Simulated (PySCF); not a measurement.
## Correlation energy of Rh- (rhodium, charge -1)

[Kr] 4d8 5s2, high-spin 3F determinant. All numbers are calculated (PySCF 2.14, the spin-free X2C one-electron Hamiltonian (Gaussian nucleus), in aug-cc-pVTZ-DK). Frozen: [Kr]; 10 electrons correlated.

| level | correlation energy (mhartree) |
| --- | --- |
| CCSD | -284.56 |
| (T) | -16.10 |
| CCSD(T) | -300.66 |

Diagnostics: T1 = 0.076, D1 = 0.3312, largest double amplitude 0.078.

T1 exceeds 0.03, a sign that the reference determinant is poor.

Cost of the coupled-cluster step: of the order of 80 core-seconds, for 10 correlated electrons.

Iterations:

```
CC2 = 0
CCSD nocc = (np.int64(6), np.int64(4)), nmo = (84, 84)
frozen orbitals [[0, 1, 2, 3, 4, 5, 6, 7, 8, 9, 10, 11, 12, 13, 14, 15, 16, 17], [0, 1, 2, 3, 4, 5, 6, 7, 8, 9, 10, 11, 12, 13, 14, 15, 16, 17]]
max_cycle = 100
direct = 0
conv_tol = 1e-08
conv_tol_normt = 1e-06
diis_space = 8
diis_start_cycle = 0
Init t2, MP2 energy = -0.285368651855476
Init E_corr(UCCSD) = -0.2853686518556
cycle = 1  E_corr(UCCSD) = -0.270333340062902  dE = 0.0150353118  norm(t1,t2) = 0.162693
cycle = 2  E_corr(UCCSD) = -0.279552632767738  dE = -0.0092192927  norm(t1,t2) = 0.0654944
cycle = 3  E_corr(UCCSD) = -0.280994780300179  dE = -0.00144214753  norm(t1,t2) = 0.0520152
cycle = 4  E_corr(UCCSD) = -0.284748784095233  dE = -0.0037540038  norm(t1,t2) = 0.0221784
cycle = 5  E_corr(UCCSD) = -0.284401745910136  dE = 0.000347038185  norm(t1,t2) = 0.0055072
cycle = 6  E_corr(UCCSD) = -0.284513783395242  dE = -0.000112037485  norm(t1,t2) = 0.00383422
cycle = 7  E_corr(UCCSD) = -0.284588893914357  dE = -7.51105191e-05  norm(t1,t2) = 0.00116521
cycle = 8  E_corr(UCCSD) = -0.284557434056264  dE = 3.14598581e-05  norm(t1,t2) = 0.000785052
cycle = 9  E_corr(UCCSD) = -0.284546447296135  dE = 1.09867601e-05  norm(t1,t2) = 0.000399449
cycle = 10  E_corr(UCCSD) = -0.284561520392226  dE = -1.50730961e-05  norm(t1,t2) = 0.000240978
cycle = 11  E_corr(UCCSD) = -0.28455944330452  dE = 2.07708771e-06  norm(t1,t2) = 0.000125748
cycle = 12  E_corr(UCCSD) = -0.284560549948856  dE = -1.10664434e-06  norm(t1,t2) = 5.49034e-05
cycle = 13  E_corr(UCCSD) = -0.284559779738817  dE = 7.70210039e-07  norm(t1,t2) = 2.00861e-05
cycle = 14  E_corr(UCCSD) = -0.284559530441122  dE = 2.49297695e-07  norm(t1,t2) = 6.79097e-06
cycle = 15  E_corr(UCCSD) = -0.284559558065406  dE = -2.76242844e-08  norm(t1,t2) = 3.3444e-06
cycle = 16  E_corr(UCCSD) = -0.284559529853393  dE = 2.82120131e-08  norm(t1,t2) = 1.58989e-06
cycle = 17  E_corr(UCCSD) = -0.284559543188857  dE = -1.33354636e-08  norm(t1,t2) = 7.85427e-07
cycle = 18  E_corr(UCCSD) = -0.284559539800546  dE = 3.38831024e-09  norm(t1,t2) = 2.52874e-07
UCCSD converged
E(UCCSD) = -4781.327286734922  E_corr = -0.2845595398005465
UCCSD(T) correction = -0.0161039939668685
```
